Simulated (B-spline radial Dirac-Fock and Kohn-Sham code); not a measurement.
## The L3-M45M45 Auger spectrum of No⁶⁺

System: No⁶⁺, [Rn] 5f10.

Calculated with a B-spline atomic structure program, using relaxed Dirac-Fock hole states (ΔSCF) with Breit and QED corrections and a finite nucleus. The two-hole levels come from diagonalising the Coulomb interaction among the jj configurations; intensities are independent-particle Coulomb rates. Kinetic energies are from the vacuum level. Correlation energy is missing from these numbers. Open outer shells are spectators and are not coupled to the holes.

```tsv
kinetic energy (eV)	J	leading jj holes (weight)	leading LS term (weight)
11531.3	0	M4M4 (1.00)	³P0 (0.56)
11565.7	2	M4M4 (1.00)	³F2 (0.65)
11839.6	4	M4M5 (1.00)	¹G4 (0.83)
11840.6	1	M4M5 (1.00)	³P1 (1.00)
11847.2	2	M4M5 (1.00)	³P2 (0.51)
11861.4	3	M4M5 (1.00)	³F3 (1.00)
12102.7	0	M5M5 (1.00)	¹S0 (0.56)
12132.3	2	M5M5 (1.00)	¹D2 (0.48)
12144.6	4	M5M5 (1.00)	³F4 (0.83)
```

The intensity is shared as follows: 11839.6 eV 47.2 %, 12144.6 eV 25.9 %, 11861.4 eV 8.1 %, 12132.3 eV 7.7 %, 11847.2 eV 6.1 %, 11565.7 eV 2.7 %, 12102.7 eV 1.4 %, 11531.3 eV 0.5 %, 11840.6 eV 0.4 %.

The strongest line, by its leading LS label ¹G4, lies at 11839.6 eV. The mean weight of the leading component is 1.00 in jj and 0.71 in LS coupling, so jj labels describe these levels better.

Run: 81 s of CPU time on 1 thread of Intel(R) Xeon(R) Platinum 8259CL CPU @ 2.50GHz (shared host), peak memory 0.63 GiB.
